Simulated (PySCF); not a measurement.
Compound: C2H10GeN2Si.
InChI=1S/C2H10GeN2Si/c1-4-2-3-5-6/h2,5H,3H2,1,6H3/b4-2-

Level of theory: TDDFT CAM-B3LYP/def2-SVPD, vertical, gas phase, core orbitals frozen in the response in PySCF. Geometry: PBE0-D3(BJ)/def2-SVP, one conformer, isolated molecule. Relativistic effects, spin–orbit coupling among them, are left out although an element past zinc is present. Torsions of this conformer, `[CH3:1]/[N:2]=[CH:3]\[GeH2:4][NH:5][SiH3:6]`: N2–C3–Ge4–N5 -179°, C3–Ge4–N5–Si6 67°.

Each state is given a Gaussian of 0.25 eV full width at half maximum, with ε(max) = 2.175×10⁸ f / Δν̃ (Δν̃ the width in cm⁻¹). The width is an assumption, not a result. The curve ends short of the highest state used, and states not computed would add to its high-energy end.

E (eV), ε (L mol⁻¹ cm⁻¹) and a bar:
```
     3.81          0 
     3.88          0 
     3.96          1 
     4.03          3 
     4.10          6 
     4.17          9 
     4.25          7 
     4.32          4 
     4.39          1 
     4.46          0 
     4.54          0 
     4.61          0 
     4.68          0 
     4.75          0 
     4.83          0 
     4.90          0 
     4.97          0 
     5.04          0 
     5.12          0 
     5.19          0 
     5.26          0 
     5.33          0 
     5.41          0 
     5.48          0 
     5.55          1 
     5.62          8 
     5.70         35 
     5.77         82 #
     5.84        125 #
     5.91        124 #
     5.99         72 #
     6.06         32 
     6.13         39 
     6.20        169 #
     6.28        666 ######
     6.35       1417 ############
     6.42       1999 ##################
     6.49       1973 #################
     6.57       1762 ################
     6.64       2252 ####################
     6.71       3094 ###########################
     6.78       3404 ##############################
     6.85       3136 ############################
     6.93       2730 ########################
```

(1) Where are the band maxima, and which computed states make them?

(2) On this curve, what absorbance would a 10⁻⁵ mol/L sample give at 222 nm over a 1 cm path?

(3) Coming from long wavelengths, where does ε first pass 100 L mol⁻¹ cm⁻¹?

Answers

(1) 296 nm (4.19 eV), ε about 8.6, made up of S1 (100%); 211 nm (5.87 eV), ε about 130, made up of S2 (100%); 192 nm (6.45 eV), ε about 2100, made up of S3 (35%) and S4 (62%); 183 nm (6.77 eV), ε about 3400, made up of S5 (84%) and S6 (16%) (ε in L mol⁻¹ cm⁻¹; maxima over ε = 5, shares over 10%). The states used: S1 4.19 eV (f 0.0001); S2 5.87 eV (f 0.0012); S3 6.42 eV (f 0.0070); S4 6.45 eV (f 0.012); S5 6.74 eV (f 0.028); S6 6.95 eV (f 0.019); S7 7.23 eV (f 0.035); S8 7.30 eV (f 0.0081); S9 7.35 eV (f 0.341); S10 7.53 eV (f 0.013).

(2) 222 nm is 5.585 eV, where ε is about 3.3 L mol⁻¹ cm⁻¹, so A = ε c l ≈ 3.3e-05 (Beer–Lambert, with the gas-phase spectrum and the assumed width).

(3) At about 214 nm (5.80 eV), 1.61 eV above S1.

All these states lie below the vertical ionisation energy of 8.78 eV (ΔSCF).

Timing: the TDDFT CAM-B3LYP/def2-SVPD run behind this (16 atoms in its input) took 9.2 min (wall time) on one thread of Intel Xeon at 2.5 GHz, with a peak memory of 1.1 GiB. The host was shared, so the time is rough.
